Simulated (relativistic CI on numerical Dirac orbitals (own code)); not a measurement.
Calculated at this level of theory: Dirac-Coulomb-Breit CI, KLI orbitals optimised for each configuration, model QED, unscaled Slater integrals (own radial code, finite nucleus).

Configuration list (outside the closed core 1s2): 2s²2p⁴, 2s2p⁵, 2p⁶, 2s²2p³3s, 2s²2p³3p, 2s²2p³3d, 2p⁵3s, 2p⁵3p, 2p⁵3d, 2s2p⁴3s, 2s2p⁴3p, 2s2p⁴3d, 2s²2p³4s, 2s²2p³4p, 2s²2p³4d, 2s²2p³4f, 2s²2p²3s², 2s²2p²3s3p, 2s²2p³5s, 2s²2p²3s3d, 2s²2p³5p, 2s²2p²3p², 2s²2p³5d, 2s²2p³5f, 2s²2p³5g, 2s²2p²3p3d, 2s2p⁴4s, 2s2p³3s², 2s²2p²3d², 2s2p⁴4p, 2s2p⁴4d, 2s2p⁴4f, 2s2p³3s3p, 2s2p³3s3d, 2s2p³3p², 2s2p³3p3d. Levels of other configurations are missing.

At this charge energies of transitions that change n are usually good to better than 1 %, and those within a shell (Δn = 0) to a few per cent.

Outline of the computed level scheme of Md XCIV. Lowest level of each configuration: 2s²2p⁴ ³P2 at 0.0 eV; 2s2p⁵ ³P°2 at 7019.5 eV; 2p⁶ ¹S0 at 14236.5 eV; 2s²2p³3s ³P°2 at 15771.5 eV; 2s²2p³3p ³D2 at 15977.7 eV; 2s²2p³3d ³D°2 at 17983.4 eV; 2s2p⁴3s ⁵P3 at 22691.3 eV; 2s2p⁴3p ³D°3 at 22905.5 eV.

Some strong electric-dipole decays among the lowest 45 levels: 2s²2p³3d ³D°3 → 2s²2p⁴ ³P2 (8.5e+15 s⁻¹); 2s²2p³3d ¹P°1 → 2s²2p⁴ ¹S0 (5.3e+15 s⁻¹); 2s²2p³3d ³D°2 → 2s²2p⁴ ³P2 (3.8e+15 s⁻¹); 2s2p⁴3p ³D°3 → 2s²2p⁴ ³P2 (2.1e+15 s⁻¹); 2s2p⁴3s ³P2 → 2s2p⁵ ³P°2 (1.1e+15 s⁻¹); 2s²2p³3s ¹D°2 → 2s²2p⁴ ¹D2 (1.1e+15 s⁻¹); 2p⁶ ¹S0 → 2s2p⁵ ¹P°1 (1.1e+15 s⁻¹); 2s²2p³3s ³S°1 → 2s²2p⁴ ³P1 (1.0e+15 s⁻¹).

LS names give the leading component of a level, which can be under half, so a name can repeat, a term be missing and a line seem to break the LS rules.

The calculation behind this needed 3 s (wall time) on one thread (processor not recorded).
